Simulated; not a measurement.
Values are calculated unless marked as measured or tabulated.
Exchange energies: the exact (Fock) value of the Kohn-Sham orbitals and density-functional approximations, as 100 (|E| - |E exact|)/|E exact|, negative where the magnitude is too small. Species: Ac2+ [Rn] 7s1; Sm50+ [Ne] 3s2; In3+ [Kr] 4d10; No2+ [Rn] 5f14; Co4+ [Ar] 3d5. Level of theory: non-relativistic Kohn-Sham, exchange-only LDA, spin-polarised, spherical densities, point nucleus (a radial shooting solver on a logarithmic mesh with Libxc functionals). Every spin shell is full or empty, so the densities are truly spherical. Functionals are evaluated on that one density, not self-consistently.

functional           Ac2+     Sm50+      In3+      No2+      Co4+
exact (hartree)  -407.901  -109.102  -153.005  -511.300  -56.5179
LDA                 -3.67     -7.58     -4.93     -3.36     -6.48
B88                 +0.03     -0.03     0.00     +0.09     +0.04
revPBE              -0.30     -0.19     -0.31     -0.22     -0.20
RPBE                -0.27     -0.06     -0.25     -0.19     -0.11
PW86                -0.46     +0.31     -0.22     -0.43     +0.19
OPTX                +1.97     +0.22     +1.21     +2.22     +0.56
WC                  -0.63     -1.54     -0.90     -0.52     -1.21
SOGGA               -1.77     -3.41     -2.32     -1.59     -2.93
G96                 +0.44     +0.14     +0.33     +0.52     +0.25
APBE                +0.19     +0.49     +0.28     +0.24     +0.47
TPSS                -0.49     +0.04     -0.30     -0.45     +0.04
MS2                 -0.71     -0.13     -0.60     -0.64     -0.25
TASK                -1.79     -3.16     -2.23     -1.62     -2.63

Run times: 5 timed runs behind this took 0.11 to 0.38 s of wall time each (median 0.21 s), on one thread (processor not recorded).
